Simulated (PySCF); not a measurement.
# Quadrupolar nuclei of `C[C@H](N)C/C=C/Cl` in NMR

Species: C5H10ClN.
Z-matrix (Å and degrees, GFN2-xTB geometry), rows numbered from 1:
```
C 
C   1  1.5327
N   2  1.4546  1  113.73
C   2  1.5384  1  110.64  3  -121.93
C   4  1.4917  2  111.71  1   -65.64
C   5  1.3210  4  123.43  2   116.31
Cl  6  1.7241  5  122.91  4  -179.22
H   1  1.0891  2  110.27  3    61.60
H   1  1.0866  2  110.39  3  -178.50
H   1  1.0888  2  110.44  3   -58.37
H   2  1.0967  1  108.89  3   118.71
H   3  1.0154  2  110.08  1   -59.45
H   3  1.0142  2  110.32  1    59.12
H   4  1.0918  2  107.60  1   174.20
H   4  1.0914  2  109.32  1    56.65
H   5  1.0806  4  116.29  2   -62.52
H   6  1.0789  5  123.77  4     1.10
```

Computed at PBE0/pcSseg-1 (PySCF, non-relativistic):

| atom | environment | nucleus | spin I | Q (b) | CQ = χzz (MHz) | η |
| --- | --- | --- | --- | --- | --- | --- |
| N3 | primary amine nitrogen | 14N | 1 | 0.02044 | -5.583 | 0.105 |
| Cl7 | vinyl chlorine | 35Cl | 3/2 | -0.0817 | -73.064 | 0.105 |

**Question.** Work back to Vxx, Vyy and Vzz; CQ/MHz = 234.96 (Q/b)(Vzz/au).

**Answer.** Vxx = −Vzz(1 − η)/2 and Vyy = −Vzz(1 + η)/2, in au:

```
atom  Vxx (au)  Vyy (au)  Vzz (au)  Vzz (10²¹ V/m²)
  N3     0.520     0.642    -1.162           -11.30
 Cl7    -1.704    -2.102     3.806            36.99
```

**Question.** PQ = |CQ|√(1 + η²/3), νQ = 3|CQ|/[2I(2I − 1)], ν0 = |g|·7.62259 MHz/T·B with g(14N) = 0.40376, g(35Cl) = 0.54792: values at 14.1 T?

**Answer.** 
```csv
atom,PQ (MHz),νQ (MHz),ν0 (MHz),νQ/ν0
N3,5.593,8.375,43.40,0.193
Cl7,73.20,36.53,58.89,0.620
```

For N3: PQ = 5.583 × 1.0018, νQ = 5.583 × 1.5000, ν0 = 3.0777 MHz/T × 14.1 T.

For Cl7 νQ isn't small against ν0, so the high-field expansions of solid-state NMR fail there at this field.

**Question.** Quadrupolar 1/T1 and linewidth for τc = 1 ps (extreme narrowing, isotropic tumbling)?

**Answer.** Rate = (3π²/10) PQ² τc (2I + 3)/[I²(2I − 1)], the same for T1 and T2; width = rate/π.

```tsv
site	spin factor (2I + 3)/[I²(2I − 1)]	1/T1 (s⁻¹)	T1 (ms)	linewidth (Hz)
14N at N3	5.000	463	2.16	147
35Cl at Cl7	1.333	21200	0.0473	6730
```

Solvent, lattice and vibrations would change these gradients. The structure is a single GFN2-xTB conformer in the gas phase; no vibrational or solvent corrections. GFN2-xTB bond lengths can be off by several hundredths of an ångström, more for odd bonds, and the gradients follow them. With a basis this small, the couplings can be 20 % off.

The PBE0/pcSseg-1 NMR shielding run behind this (17 atoms in its input) needed 24 s (wall time) on one thread of Arm Neoverse V1, with a peak memory of 0.76 GiB. The host was shared, so the time is rough.
